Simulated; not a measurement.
Reactions of `FCCOC(F)F`.

Gas-phase electronic energies from the program, PBE0-D4/def2-TZVP geometries. CCSD(T)/CBS adds triple-zeta CCSD(T) − MP2 to the extrapolated MP2 energy (def2 sets, frozen cores). This one scheme is used for every species. Functionals use def2-TZVPP. B3LYP here is the variant with VWN-RPA as its local correlation; programs differ in this. Open shells (•) are unrestricted, without spin–orbit coupling. Each species was taken in one conformer, which may not be the lowest.

```
                                                 reaction  CCSD(T)/CBS(def2) (kcal/mol)
                              `FCCOC(F)F` → `COCC(F)(F)F`                          -2.0
                              `FCCOC(F)F` → `CC(F)(F)OCF`                         -13.1
                              `FCCOC(F)F` → `OC(CF)C(F)F`                          -2.2
             `FCCOC(F)F` → `FCOC(F)F` + `[CH2]` (triplet)                          98.8
                    `FCCOC(F)F` + H₂O → `OCOC(F)F` + `CF`                           7.0
                `FCCOC(F)F` + `CCl` → `FCCCCl` + `OC(F)F`                         -15.2
                        `FCCOC(F)F` → `COC(F)F` + `[CH]F`                             ?
`FCCOC(F)F` + `OC(F)[SiH3]` → `FCOC(F)[SiH3]` + `COC(F)F`                           3.1
                      `FCCOC(F)F` → `F[CH]F`• + `[O]CCF`•                             ?
                              `FCCOC(F)F` → `COC(F)C(F)F`                             ?
```

Question: Fill in the missing values. (An estimate is asked.)

Answer: the program gave: `FCCOC(F)F` → `COC(F)F` + `[CH]F`: +89.3 kcal/mol; `FCCOC(F)F` → `F[CH]F`• + `[O]CCF`•: +105.9 kcal/mol; `FCCOC(F)F` → `COC(F)C(F)F`: +4.2 kcal/mol.

Largest T1 diagnostic: 0.018, for `[CH]F`.

Wall times of runs on species here (3 to 12 atoms): PBE0-D4/def2-TZVPP single point (19 runs), 0.2 to 5.5 s each on 2 to 8 threads; CCSD(T)/def2-TZVPP single point (19 runs), 0.3 s to 13 min each on 2 to 8 threads, plus one NVIDIA H100 GPU for one of the runs. They ran on various AMD EPYC, Arm Neoverse and Intel Xeon processors (where recorded). Some hosts and some GPUs were shared, so the times are rough. The program was a development build.
